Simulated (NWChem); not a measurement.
```tsv
	SMILES	formula	geometry optimised at
A	[AsH2][SnH3]	SnAsH5	PBE0/def2-SVP
B	[NH3]->[Au][Br]	AuNH3Br	PBE0/def2-SVP
C	F[Si@H]1C[SiH2]N1	CH6FNSi2	PBE0/def2-SVP
D	F[Si@@]1(Cl)N=CO1	CHClFNOSi	B3LYP/6-31G* (spherical d)
```

Rank by dipole moment, lowest first, as NWChem gives it at TPSS/def2-SVP; def2 core potentials past Kr. Flexible species stand in one conformer each, which need not be the lowest.

A (0.38 D), D (0.95 D), C (1.38 D), B (8.60 D)
